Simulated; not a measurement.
The numbers below are computed, except where a source is named.
Question: All-electron atom: Lr II in [Rn] 5f14 7s2. Level of theory: scalar-relativistic Kohn-Sham, LDA (Slater exchange, Perdew-Wang correlation), spin-polarised, spherical densities, finite nucleus; Fermi nuclear charge, rms radius 5.95 fm (estimated from 0.836 A^(1/3) + 0.57 fm) (a radial shooting solver on a logarithmic mesh with Libxc functionals). Some entries of the table are withheld. Estimate them.

orbital,occ.,eigenvalue (hartree),<r^2> (bohr^2)
1s,2,-5646.380,0.0001871
2s,2,-1105.099,0.002751
2p,6,-875.8571,0.002642
3s,2,-288.9069,0.01770
3p,6,-226.8430,0.02001
3d,10,-182.1224,0.01686
4s,2,-78.41219,0.07986
4p,6,-58.23865,(1)
4d,10,-41.20627,0.1043
4f,14,-24.30426,0.09727
5s,2,-18.58812,(2)
5p,6,-12.03157,0.4179
5d,10,-6.10489,0.5596
6s,2,-2.90427,1.536
6p,6,-1.40026,2.548
5f,14,-0.73422,1.196
7s,2,-0.43152,11.16
6d,0,-0.30734,(3)
7p,0,-0.22386,21.83
6f,0,(4),186.6

Answer: 
(1) 4p <r^2> (bohr^2): 0.09671
(2) 5s <r^2> (bohr^2): 0.3200
(3) 6d <r^2> (bohr^2): 8.181
(4) 6f eigenvalue (hartree): -0.03727

Timing: the calculation behind this took 13 s of wall time on one thread (processor not recorded).
